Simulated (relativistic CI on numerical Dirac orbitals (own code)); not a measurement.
Forbidden transitions in Cm LXXIII

Method of calculation: Dirac-Coulomb-Breit CI, separate exchange-only KLI orbitals for each configuration, model QED (radiative potential, 1s self-energy scaled to tabulated hydrogen-like ionisation energies), unscaled Slater integrals (own radial code, finite nucleus).

Configurations in the expansion (outside the closed core [Ne]): 3s2 3p6 3d6, 3s2 3p5 3d7, 3s2 3p4 3d8, 3s 3p6 3d7, 3p6 3d8, 3s 3p5 3d8, 3s2 3p6 3d5 4s, 3s2 3p6 3d5 4p, 3s2 3p4 3d7 4s, 3s2 3p6 3d5 4d, 3s2 3p5 3d6 4s, 3s2 3p6 3d5 4f, 3s2 3p6 3d4 4s2, 3s 3p6 3d6 4s, 3s2 3p6 3d5 5s, 3p6 3d7 4s. Levels of other configurations are missing.

```
λ vac (Å)                  Lower                  Upper  Type   A (s⁻¹)  E lower (eV)  E upper (eV)
   44.529   3s2 3p6 3d6 3F_4 [1]  3s2 3p6 3d6 3F_3 [14]    M1  1.27e+07         0.000       278.436
   46.581   3s2 3p6 3d6 3P_2 [2]  3s2 3p6 3d6 3F_3 [14]    M1  1.81e+07        12.270       278.436
   48.476   3s2 3p6 3d6 5D_1 [6]  3s2 3p6 3d6 3D_1 [23]    M1  6.69e+07       239.132       494.898
   48.584   3s2 3p6 3d6 3F_4 [1]  3s2 3p6 3d6 3D_3 [10]    M1  3.13e+07         0.000       255.197
   48.663   3s2 3p6 3d6 3G_5 [8]  3s2 3p6 3d6 1G_4 [24]    M1  7.27e+07       241.616       496.395
   49.721   3s2 3p6 3d6 5D_4 [4]  3s2 3p6 3d6 5D_3 [19]    M1  7.50e+07       231.410       480.772
   49.768   3s2 3p6 3d6 5D_3 [5]  3s2 3p6 3d6 5D_3 [19]    M1  9.34e+07       231.648       480.772
   50.298   3s2 3p6 3d6 3F_2 [9]  3s2 3p6 3d6 3F_2 [25]    M1  6.17e+07       253.168       499.669
   50.675   3s2 3p6 3d6 5D_4 [4]  3s2 3p6 3d6 3H_4 [18]    M1  1.84e+08       231.410       476.077
   50.796   3s2 3p6 3d6 3H_6 [7]  3s2 3p6 3d6 1I_6 [21]    M1  5.48e+07       240.728       484.810
   50.981   3s2 3p6 3d6 3G_5 [8]  3s2 3p6 3d6 1I_6 [21]    M1  2.29e+07       241.616       484.810
   51.315   3s2 3p6 3d6 3F_4 [1]   3s2 3p6 3d6 3G_5 [8]    M1  2.86e+07         0.000       241.616
   51.467   3s2 3p6 3d6 3H_6 [7]  3s2 3p6 3d6 3H_5 [20]    M1  7.50e+07       240.728       481.630
   51.467   3s2 3p6 3d6 3P_2 [2]   3s2 3p6 3d6 3F_2 [9]    M1  8.33e+07        12.270       253.168
   51.657   3s2 3p6 3d6 3G_5 [8]  3s2 3p6 3d6 3H_5 [20]    M1  3.72e+07       241.616       481.630
   51.701   3s2 3p6 3d6 3F_2 [9]  3s2 3p6 3d6 3F_3 [22]    M1  3.93e+07       253.168       492.978
   52.037  3s2 3p6 3d6 1D_2 [15]  3s2 3p6 3d6 3F_2 [26]    M1  6.84e+07       278.916       517.177
   52.074   3s2 3p6 3d6 5D_3 [5]  3s2 3p6 3d6 5D_2 [16]    M1  2.25e+08       231.648       469.742
   52.142  3s2 3p6 3d6 3D_3 [10]  3s2 3p6 3d6 3F_3 [22]    M1  6.31e+07       255.197       492.978
   52.353   3s2 3p6 3d6 3P_0 [3]  3s2 3p6 3d6 3P_1 [13]    M1  6.22e+07        41.431       278.254
   52.881   3s2 3p6 3d6 3G_5 [8]  3s2 3p6 3d6 3H_4 [18]    M1  3.41e+07       241.616       476.077
   52.950   3s2 3p6 3d6 5D_1 [6]  3s2 3p6 3d6 5D_0 [17]    M1  3.33e+08       239.132       473.285
   53.523   3s2 3p6 3d6 3F_4 [1]   3s2 3p6 3d6 5D_3 [5]    M1  1.17e+08         0.000       231.648
   53.578   3s2 3p6 3d6 3F_4 [1]   3s2 3p6 3d6 5D_4 [4]    M1  1.35e+08         0.000       231.410
   53.764   3s2 3p6 3d6 5D_1 [6]  3s2 3p6 3d6 5D_2 [16]    M1  7.25e+07       239.132       469.742
   54.474   3s2 3p6 3d6 3F_2 [9]  3s2 3p6 3d6 5D_3 [19]    M1  3.41e+07       253.168       480.772
   54.652   3s2 3p6 3d6 3P_2 [2]   3s2 3p6 3d6 5D_1 [6]    M1  1.58e+08        12.270       239.132
   56.516   3s2 3p6 3d6 3P_2 [2]   3s2 3p6 3d6 5D_3 [5]    M1  4.13e+07        12.270       231.648
   57.000  3s2 3p6 3d6 1G_4 [12]  3s2 3p6 3d6 3F_3 [22]    M1  3.74e+07       275.464       492.978
   60.138  3s2 3p6 3d6 1G_4 [12]  3s2 3p6 3d6 3H_5 [20]    M1  2.12e+07       275.464       481.630
```

Terms are leading LS components. Brackets give the number of a level in order of energy, since labels repeat. The list gives strong lines, with weight on those to low levels, among the lowest 200 of 2582 levels, so that lines to higher ones, which can be the strongest, are missing. Levels whose partners in the same complex of configurations lie outside the list can be far off, and so can their lines. Rates are taken at the computed energies, electric ones in the length gauge.

At this charge energies of transitions that change n are usually good to better than 1 %, and those within a shell (Δn = 0) to a few per cent.

LS names give the leading component of a level, which can be under half, so a name can repeat, a term be missing and a line seem to break the LS rules.

Run time: the calculation behind this took 2.9 s on one thread (processor not recorded).
